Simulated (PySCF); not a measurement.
Substituent effects on chemical shifts

Parent skeleton `[F:1][C:2]([F:3])([F:4])[GeH3:5]`; one hydrogen on atom 5 is replaced by X. Hydrogens on one atom are averaged.

Rapidly exchanging positions averaged, single conformer, no solvent, no relativistic terms. PBE0-D3(BJ)/def2-SVP structure; shielding tensors at PBE0/pcSseg-1 (GIAO); PySCF.

Referencing at the same level of theory: ¹⁹F (σref 177.25) vs CFCl3; ¹³C (σref 184.41), ¹H (σref 31.27) vs TMS; GeMe4 for ⁷³Ge (σref 1330.28).

Parent (X = H): F1/F3/F4 -61.5, C2 135.8, Ge5 -232.1, H(Ge5) 4.17 ppm. Effects are Δδ = δ(X) − δ(H), positive for deshielding.

Known members:
| X | F1/F3/F4 | C2 | Ge5 | H(Ge5) |
| --- | --- | --- | --- | --- |
| CH2SiH3 | -2.9 | +0.6 | +98.4 | +0.21 |
| 2-thienyl | -5.4 | -0.7 | +66.6 | +0.69 |

Four more derivatives gave (Δδ, ppm):
```csv
compound,F1/F3/F4,C2,Ge5,H(Ge5)
1,+0.9,+4.3,-19.8,-0.10
2,-4.0,-1.1,+26.9,+0.36
3,-3.4,+0.9,+13.9,+0.22
4,-1.3,+0.4,+59.3,+0.35
```

Q: Their substituents are B(OH)2, CH=NMe, CONH2, propynyl. Which is which?

A: 1: X = B(OH)2 (O[B](O)[GeH2][C](F)(F)F); 2: X = propynyl (CC#[C][GeH2][C](F)(F)F); 3: X = CONH2 (N[C](=O)[GeH2][C](F)(F)F); 4: X = CH=NMe (C/N=[CH]/[GeH2][C](F)(F)F).

Unscaled 19F shifts against computed CFCl3 carry errors that often reach 10 to 50 ppm.

Time and hardware: 7 timed runs behind this (PBE0/pcSseg-1 NMR shielding; inputs of 8 to 15 atoms) needed 15 s to 2 min of wall time each (median 78 s), on one thread of Arm Neoverse N1 or Intel Xeon at 2.5 GHz (where recorded). Some hosts were shared with other jobs, which can slow a run.
